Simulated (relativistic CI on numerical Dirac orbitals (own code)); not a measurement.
# Fl72+: sensitivity of the levels to the model

Base calculation: Dirac-Coulomb-Breit CI, orbitals from a KLI potential per configuration, a model potential for QED, unscaled Slater integrals.

Configurations in the expansion (outside the closed core [Ar] 3d10): 4s2 4p6 4d6, 4s2 4p6 4d5 4f, 4s2 4p5 4d7, 4s2 4p4 4d8, 4s 4p6 4d7, 4s 4p6 4d6 4f, 4s2 4p6 4d5 5s, 4p6 4d8, 4s2 4p6 4d5 5p, 4s2 4p6 4d4 5s2, 4s2 4p6 4d5 5d, 4s2 4p4 4d7 5s, 4s2 4p6 4d5 6s, 4s 4p6 4d6 5s, 4s 4p6 4d5 5s2, 4p6 4d7 5s. Levels of other configurations are missing.

The lowest level and the first level of each name with at least 55 % of one term (blank where a level has no safe partner in the second run):

```csv
Level,Base (eV),Shift (eV)
4s2 4p6 4d6 3F_4,0.000,0.000
4s2 4p6 4d6 3P_0,20.490,-0.772
4s2 4p6 4d6 3G_5,170.963,+2.966
4s2 4p6 4d6 3H_6,171.382,+3.384
4s2 4p6 4d6 3P_1,187.612,+1.825
4s2 4p6 4d6 3F_3,188.555,+2.251
4s2 4p6 4d6 5D_2,332.266,+4.434
4s2 4p6 4d6 5D_0,333.723,+4.238
4s2 4p6 4d6 3H_5,340.373,+5.416
4s2 4p6 4d6 1I_6,343.105,+5.922
4s2 4p6 4d6 1S_0,385.909,+4.039
4s2 4p5 4d7 3P°_0,502.321,+3.169
```

At this charge energies of transitions that change n are usually good to better than 1 %, and those within a shell (Δn = 0) to a few per cent.

Question: One thing was changed in a second run, which moved the levels as shown. Which?
A. configuration mixing switched off
B. Breit term removed
C. QED terms removed
D. valence Slater integrals scaled by 0.9
E. only the first configuration

Answer: B. Breit term removed. The Breit term mainly narrows fine-structure intervals, so removing it widens them.

LS names give the leading component of a level, which can be under half, so a name can repeat, a term be missing and a line seem to break the LS rules.

Of two timed runs behind this, the shorter took 2.3 s of wall time and the longer 3 s, on one thread (processor not recorded).
